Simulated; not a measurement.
The einsteinium ion Es40+, 59 electrons, occupied as [Kr] 4d10 4f13. Method: Dirac Kohn-Sham, BLYP, spin-unpolarised, spherical densities, finite nucleus; open shells fill j = l - 1/2 first; Fermi nuclear charge, rms radius 5.85 fm (estimated from 0.836 A^(1/3) + 0.57 fm); computed with a radial shooting solver on a logarithmic mesh with Libxc functionals.

Spin-orbit splittings of the eigenvalues, e(l+1/2) - e(l-1/2), with zeta = 2 splitting/(2l+1) and mean radii in bohr:

shell  occ.  splitting (eV)  zeta (eV)  <r> j=l-1/2  <r> j=l+1/2
2p        6            5557       3704      0.04022      0.05144
3p        6            1312      874.4       0.1225       0.1425
3d       10           254.9      102.0       0.1222       0.1280
4p        6           368.9      246.0       0.2761       0.3117
4d       10           67.77      27.11       0.3033       0.3131
4f       13           19.58      5.595       0.2910       0.2955
5p        0           129.3      86.21       0.5282       0.5790

Cost: the run behind this took 0.11 s of wall time on one thread (processor not recorded).
